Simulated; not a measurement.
Calculated with an electronic-structure code (gas phase, PBE0-D4/def2-TZVP geometries, no zero-point term in ΔE). CBS: MP2 limit from def2 TZ/QZ plus the TZ coupled-cluster correction, frozen cores. Functionals use def2-TZVPP. B3LYP here is the variant with VWN-RPA as its local correlation; programs differ in this. One conformer a species, not always the lowest.

`B[C](=C)[AlH2]` + `NC#C[SiH3]` → `[AlH2][NH]C#C[SiH3]` + `BC=C`  (ligand exchange at the Al–C bond)

| level | ΔE (kJ/mol) |
| --- | --- |
| B97M-V | -110.6 |
| B3LYP-D4 | -111.0 |
| r2SCAN0-D4 | -108.9 |
| LC-ωPBE | -104.5 |
| MP2/def2-TZVPP | -111.2 |
| CCSD(T)/def2-TZVPP | -109.9 |
| HF/CBS(def2) | -113.3 |
| CCSD/CBS(def2) | -110.1 |

Q: What does CCSD(T)/CBS give? (An estimate is asked.)

A: The calculation gave: -109.3 kJ/mol. The listed levels differ from it by -1.3, -1.7, 0.4, 4.8, -1.9, -0.6, -4.0, -0.8 kJ/mol.

Largest T1 diagnostic among the species: 0.014.

Leaving LDA and LC-ωPBE aside and taking each functional with its dispersion term where it has one, the values, not all of them listed here, spread over 8.5 kJ/mol, from B2PLYP to PBE0-D4.

CCSD(T)/CBS has its own doubt, a few kJ/mol and more with outer-core shells, so smaller differences from it don't rank the levels.

Wall times of runs on species here (8 to 11 atoms): LC-wPBE/def2-TZVPP single point (3 runs), 2.8 to 3.6 s each; PBE0-D4/def2-TZVP vibrational analysis (4 runs), 58 s to 2.8 min each. They ran on 2 to 4 threads of Arm Neoverse V1 (where recorded). Some hosts were shared, so the times are rough. The program was a development build.
